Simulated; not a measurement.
CH9NSi3 can be A, `[SiH3]C1[SiH2]N[SiH2]1`, or B, `N[Si@@H]1C[Si@H]1[SiH3]`.

Isolated molecules relaxed with PBE0-D4/def2-TZVP; ΔE leaves out vibrations. CBS: MP2 limit from def2 TZ/QZ plus the TZ coupled-cluster correction, frozen cores. Functionals use def2-TZVPP. B3LYP here is the variant with VWN-RPA as its local correlation; programs differ in this. Each species was taken in one conformer, which may not be the lowest.

A:

```xyz
14

Si   -1.5244   -1.0608    0.7585
C     0.0415   -0.7442   -0.1920
Si    1.3696    0.2404    0.7158
N     1.1668    1.5280   -0.4219
Si   -0.0059    0.7083   -1.3944
H    -2.0062    0.2147    1.3552
H    -1.3044   -2.0377    1.8604
H    -2.5974   -1.5981   -0.1231
H     0.4095   -1.6715   -0.6374
H     2.7154   -0.3981    0.7220
H     1.0413    0.5988    2.1247
H     1.5814    2.4399   -0.4899
H    -1.3207    1.4021   -1.4990
H     0.4334    0.3781   -2.7790
```

B:

```xyz
14

N     1.346   -2.520    0.779
Si    0.123   -1.359    0.457
C     0.113   -0.589   -1.240
Si    0.398    0.849    0.025
Si   -1.310    2.416    0.157
H     2.225   -2.439    0.293
H     1.498   -2.814    1.732
H    -1.175   -1.826    0.997
H     0.961   -0.790   -1.894
H    -0.819   -0.595   -1.801
H     1.771    1.412   -0.083
H    -2.605    1.683    0.187
H    -1.328    3.344   -1.008
H    -1.196    3.228    1.399
```

Q: Which isomer does CCSD(T)/CBS put lower? Give the gap. (An estimate is asked.)

A: Computed: A, by 171.5 kJ/mol.

Q: Give E(B) − E(A) in kJ/mol with CCSD/def2-TZVPP, HF/def2-TZVPP, ωB97M-V, CCSD(T)/def2-TZVPP, PBE0-D4, MP2/def2-TZVPP, B3LYP-D4. (An estimate is asked.)

A: The calculation gave: CCSD/def2-TZVPP 174.6, HF/def2-TZVPP 196.3, ωB97M-V 176.1, CCSD(T)/def2-TZVPP 169.5, PBE0-D4 147.8, MP2/def2-TZVPP 184.1, B3LYP-D4 161.2. None reverses the order clearly.

Largest T1 diagnostic: 0.013.

From PBE to PBE0 (25 % exact exchange), in def2-TZVPP and without D4, E(B) − E(A) moves by +19.4 kJ/mol. The D4 term adds +9.4 kJ/mol with B3LYP and +4.7 kJ/mol with PBE0; it sums over pairs of atoms, weighted by their polarisabilities, and B3LYP, whose exchange is more repulsive, gets the larger term.

Wall times of runs on species here (14 atoms): PBE0-D4/def2-TZVPP single point (2 runs), 5 to 6 s each; B3LYP-D4/def2-TZVPP single point (2 runs), 8 to 9.5 s each; B97M-V/def2-TZVPP single point, 13 s; PBE0-D4/def2-TZVP relaxation (2 runs), 46 to 49 s each; PBE0-D4/def2-TZVP vibrational analysis, 4.4 min; CCSD(T)/def2-TZVPP single point (2 runs), 15 to 16 min each. They ran on 4 threads of Arm Neoverse V1 (where recorded). Some hosts were shared, so the times are rough. The program was a development build.
